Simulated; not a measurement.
Computed with an electronic-structure code on PBE0-D4/def2-TZVP structures; ΔE is electronic, products minus reactants. CCSD(T)/CBS is the MP2 limit (def2-TZVPP, def2-QZVPP) plus CCSD(T) − MP2 in def2-TZVPP, frozen cores. Functionals use def2-TZVPP. B3LYP here is the variant with VWN-RPA as its local correlation; programs differ in this. HSE06 is defined as in plane-wave codes. One conformer a species, not always the lowest.

`FCO[SiH2]F` + `O[SiH2]O` → `O[SiH2]O[SiH2]F` + `OCF`  (ligand exchange at the Si–O bond)

`FCO[SiH2]F`:

```xyz
9

F    -1.322    0.778    1.199
C     0.013    0.465    1.294
O     0.599    0.468    0.049
Si    0.122   -0.371   -1.276
F     0.034   -1.922   -0.913
H     0.494    1.233    1.903
H     0.080   -0.522    1.764
H    -1.213    0.041   -1.749
H     1.191   -0.169   -2.271
```

`O[SiH2]O`:

Cartesian coordinates in Å:
```
O -0.271 0.321 -1.388
Si 0.392 -0.180 0.027
O -0.576 0.069 1.329
H -1.049 -0.140 -1.704
H 0.620 -1.644 0.031
H 1.648 0.599 0.127
H -0.764 0.975 1.578
```

`O[SiH2]O[SiH2]F`:

Z-matrix (Å, degrees):
```
Si
O 1 1.636
O 1 1.635 2 111.3
H 1 1.482 2 106.5 3 -121.1
H 1 1.478 2 109.7 3 116.4
Si 2 1.618 1 148.5 3 -105.6
H 3 0.958 1 118.5 2 -72.4
F 6 1.593 2 109.0 1 -99.2
H 6 1.477 2 109.1 1 143.7
H 6 1.480 2 110.7 1 18.6
```

`OCF`:

Cartesian coordinates in Å:
```
O -1.040 -0.205 -0.216
C 0.215 0.261 0.073
F 1.131 -0.159 -0.872
H -1.069 -1.154 -0.065
H 0.589 -0.093 1.041
H 0.175 1.350 0.037
```

| level | ΔE (kcal/mol) | difference from CCSD(T)/CBS |
| --- | --- | --- |
| LDA (SPW92) | -4.8 | 1.1 |
| PBE-D4 | -5.3 | 0.6 |
| revPBE-D4 | -5.2 | 0.7 |
| r2SCAN-D4 | -5.7 | 0.2 |
| B97M-V | -6.0 | -0.1 |
| PBE0-D4 | -5.9 | 0.0 |
| r2SCANh-D4 | -5.8 | 0.1 |
| r2SCAN0-D4 | -6.0 | -0.1 |
| HSE06-D4 | -5.9 | 0.0 |
| BHLYP-D4 | -6.7 | -0.8 |
| CAM-B3LYP-D4 | -5.9 | 0.0 |
| ωB97X-V | -5.5 | 0.4 |
| B2PLYP | -5.8 | 0.1 |
| PBE-QIDH | -6.0 | -0.1 |
| PBE | -5.2 | 0.7 |
| revPBE | -5.4 | 0.5 |
| BLYP | -5.4 | 0.5 |
| r2SCAN | -5.6 | 0.3 |
| PBE0 | -5.8 | 0.1 |
| B3LYP | -5.8 | 0.1 |
| r2SCANh | -5.7 | 0.2 |
| r2SCAN0 | -6.0 | -0.1 |
| HSE06 | -5.8 | 0.1 |
| BHLYP | -6.2 | -0.3 |
| LC-ωPBE | -5.7 | 0.2 |
| RPA@PBE/def2-TZVPP | -5.7 | 0.2 |
| HF/def2-SVP | -7.3 | -1.4 |
| MP2/def2-SVP | -5.8 | 0.1 |
| CCSD/def2-SVP | -6.2 | -0.3 |
| CCSD(T)/def2-SVP | -6.0 | -0.1 |
| HF/def2-TZVPP | -7.0 | -1.1 |
| MP2/def2-TZVPP | -5.7 | 0.2 |
| CCSD/def2-TZVPP | -6.1 | -0.2 |
| CCSD(T)/def2-TZVPP | -5.8 | 0.1 |
| HF/def2-QZVPP | -7.3 | -1.4 |
| MP2/def2-QZVPP | -5.8 | 0.1 |
| SCS-MP2/def2-QZVPP | -6.0 | -0.1 |
| HF/CBS(def2) | -7.3 | -1.4 |
| MP2/CBS(def2) | -5.8 | 0.1 |
| CCSD/CBS(def2) | -6.2 | -0.3 |
| CCSD(T)/CBS | -5.9 | 0 |

Largest T1 diagnostic among the species: 0.012.

Leaving LDA and LC-ωPBE aside and taking each functional with its dispersion term where it has one, the values spread over 1.5 kcal/mol, from BHLYP-D4 to revPBE-D4. From BLYP to BHLYP (50 % exact exchange), in def2-TZVPP and without D4, ΔE moves by −0.8 kcal/mol. In def2-TZVPP, CCSD(T) changes the Hartree–Fock value by +1.2 kcal/mol (the triples alone add +0.2 kcal/mol) and MP2 changes it by +1.4 kcal/mol.

CCSD(T)/CBS has its own doubt, a few kJ/mol and more with outer-core shells, so smaller differences from it don't rank the levels.

Wall-clock times of runs on species here (6 to 10 atoms): HSE06-D4/def2-TZVPP single point, 1 s on 2 threads; PBE0-D4/def2-TZVPP single point (4 runs), 0.9 to 3 s each on 2 to 4 threads; CCSD(T)/def2-SVP single point (4 runs), 0.6 to 4.3 s each on 2 to 4 threads; r2SCANh-D4/def2-TZVPP single point (4 runs), 1.5 to 5.5 s each on 2 to 4 threads; MP2/def2-QZVPP single point (4 runs), 4.3 to 19 s each on 2 to 4 threads; PBE0-D4/def2-TZVP vibrational analysis (4 runs), 24 s to 2 min each on 2 to 4 threads. The processor was Arm Neoverse V1 (where recorded). Some hosts were shared, and the program was a development build.
